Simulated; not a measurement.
Question: The curium ion Cm83+, configuration [Ne] 3s2 3p1. Method: scalar-relativistic Kohn-Sham, PBEsol, spin-polarised, spherical densities, finite nucleus; open shells are filled with parallel spins first (spin-orbit coupling, left out, can overturn this in heavy ions); Fermi nuclear charge, rms radius 5.8153 fm; computed with a radial shooting solver on a logarithmic mesh with Libxc functionals. Some entries of the table are withheld. Estimate them.

orbital  occ.  eigenvalue (hartree)  <1/r> (bohr^-1)
1s up       1             -5035.889            132.6
1s down     1             -5035.677            132.6
2s up       1             -1192.634              (1)
2s down     1             -1192.465              (2)
2p up       3             -1030.571            25.81
2p down     3             -1030.346            25.81
3s up       1                   (3)            12.52
3s down     1                   (4)            12.52
3p up       1             -437.2345            10.88
3p down     0             -436.4365            10.88

Answer: 
(1) 2s up <1/r> (bohr^-1): 31.64
(2) 2s down <1/r> (bohr^-1): 31.64
(3) 3s up eigenvalue (hartree): -483.8603
(4) 3s down eigenvalue (hartree): -483.0518

Timing: the calculation behind this took 0.12 s on one thread (processor not recorded).
